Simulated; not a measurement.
Calculated with an electronic-structure code (gas phase, PBE0-D4/def2-TZVP geometries, no zero-point term in ΔE). CBS: MP2 limit from def2 TZ/QZ plus the TZ coupled-cluster correction, frozen cores. Double bonds are as drawn, so ΔE can hold a change between cis and trans. DFT in def2-TZVPP. Each species was taken in one conformer, which may not be the lowest.

`F[CH2][AlH2]` + `CC/C=C/CC` → `CC/C=[CH]/[AlH2]` + `CCCF`  (formal exchange of groups at the Al–C bond)

```tsv
level	ΔE (eV)
PBE-D4	-0.42
HF/def2-TZVPP	-0.54
CCSD/def2-TZVPP	-0.49
HF/CBS(def2)	-0.53
```

**Question.** What does CCSD(T)/CBS give? (Estimate.)

**Answer.** The calculation gave: -0.47 eV. The listed levels differ from it by 0.05, -0.07, -0.02, -0.06 eV.

Largest T1 diagnostic among the species: 0.011.

From PBE to PBE0 (25 % exact exchange), in def2-TZVPP and without D4, ΔE moves by −0.03 eV. In def2-TZVPP, CCSD(T) changes the Hartree–Fock value by +0.05 eV (the triples alone add −0.00 eV) and MP2 changes it by +0.04 eV.

CCSD(T)/CBS has its own doubt, a few kJ/mol and more with outer-core shells, so smaller differences from it don't rank the levels.

Wall-clock times of runs on species here: PBE0-D4/def2-TZVP vibrational analysis (2 runs), 45 to 71 s each. They ran on 2 to 4 threads of Arm Neoverse V1 or Intel Xeon Platinum 8175M. Shared hosts; development build.
